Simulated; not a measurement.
A set of 12 reactions (isomerisation), with CCSD(T)/CBS values in kJ/mol:

| reaction | ΔE |
| --- | --- |
| `CC[Si]Br` → `C=C([SiH3])Br` | 94.2 |
| `CCC(C(C)C)C(C)C` → `CCC(C)(C)C(C)(C)C` | -4.4 |
| `CCC(C(C)C)C(C)C` → `CC(C)C(C)(C)C(C)C` | -3.3 |
| `CCC(C(C)C)C(C)C` → `CCCCCCCCC` | 1.9 |
| `[SiH3]/C=[CH]/[GeH3]` → `C=C[SiH2][GeH3]` | -29.6 |
| `CCC(C(C)C)C(C)C` → `CC(C)CC(C)C(C)C` | -4.5 |
| `[O][GeH]([F])[F]`• → `[OH][Ge]([F])[F]`• | -151.6 |
| `CSC1CCCC1` → `C1CCCSCC1` | -4.9 |
| `CC[Si]Br` → `[SiH3]/C=C/Br` | 95.2 |
| `CCC(C(C)C)C(C)C` → `CC(C)(C)CC(C)(C)C` | -7.5 |
| `CCC(C(C)C)C(C)C` → `CCCCCC(C)(C)C` | -12.2 |
| `C[SiH](O)O[SiH3]` → `OC(O)[SiH2][SiH3]` | 483.0 |

Program: an electronic-structure code. Geometries: PBE0-D4/def2-TZVP. ΔE: electronic, gas phase. CBS: MP2 limit from def2 TZ/QZ plus the TZ coupled-cluster correction, frozen cores. Double bonds are as drawn, so ΔE can hold a change between cis and trans. Functionals use def2-TZVPP. B3LYP here is the variant with VWN-RPA as its local correlation; programs differ in this. No spin–orbit coupling; open shells (•) take unrestricted orbitals. For Br, Ge outer-core shells are correlated without core-valence functions, which leaves a few kJ/mol of doubt a bond. Scalar relativity is left out up to krypton. One conformer a species, not always the lowest.

**Question.** Give the mean, mean absolute and largest difference (level minus CCSD(T)/CBS, kJ/mol) for: PBE-D4, r2SCAN-D4, B3LYP-D4, ωB97X-V, ωB97M-V, r2SCAN, PBE0, B3LYP, HF/def2-TZVPP, MP2/def2-TZVPP, CCSD/def2-TZVPP, SCS-MP2/def2-QZVPP, HF/CBS(def2), MP2/CBS(def2). (Estimate.)

**Answer.** The program gave:
| level | mean | mean absolute | largest |
| --- | --- | --- | --- |
| PBE-D4 | -6.0 | 10.6 | -60.1 |
| r2SCAN-D4 | -2.8 | 4.1 | -13.9 |
| B3LYP-D4 | -1.5 | 4.2 | -12.2 |
| ωB97X-V | -1.3 | 4.2 | -19.8 |
| ωB97M-V | 1.2 | 3.5 | 12.1 |
| r2SCAN | -2.9 | 4.7 | -14.0 |
| PBE0 | -2.1 | 9.8 | -37.5 |
| B3LYP | -1.5 | 8.3 | -20.2 |
| HF/def2-TZVPP | 8.0 | 20.3 | 77.8 |
| MP2/def2-TZVPP | -1.6 | 7.1 | -23.3 |
| CCSD/def2-TZVPP | 1.1 | 3.0 | 14.9 |
| SCS-MP2/def2-QZVPP | -0.6 | 5.7 | 20.2 |
| HF/CBS(def2) | 8.3 | 21.1 | 77.0 |
| MP2/CBS(def2) | -0.9 | 6.8 | -30.4 |

The largest T1 diagnostic in the set is 0.015, for `[OH][Ge]([F])[F]`• (customary mark 0.045).

CCSD(T)/CBS is a level of theory with its own doubt, and the functionals carry their triple-zeta basis error, so these figures describe this set and don't rank the functionals.

Wall times of runs on species here (5 to 29 atoms): PBE-D4/def2-TZVPP single point (18 runs), 1 to 12 s each on 2 to 5 threads, plus one NVIDIA H100 GPU for 9 of the runs; r2SCAN-D4/def2-TZVPP single point (18 runs), 2 to 17 s each on 2 to 5 threads, plus one NVIDIA H100 GPU for 9 of the runs; MP2/def2-QZVPP single point (18 runs), 6.5 to 41 s each on 2 to 5 threads, plus one NVIDIA H100 GPU for 9 of the runs; CCSD(T)/def2-TZVPP single point (18 runs), 18 s to 5.5 min each on 2 to 5 threads, plus one NVIDIA H100 GPU for 9 of the runs. They ran on various AMD EPYC, Arm Neoverse and Intel Xeon processors. The hosts and some GPUs were shared, so the times are rough. The program was a development build.
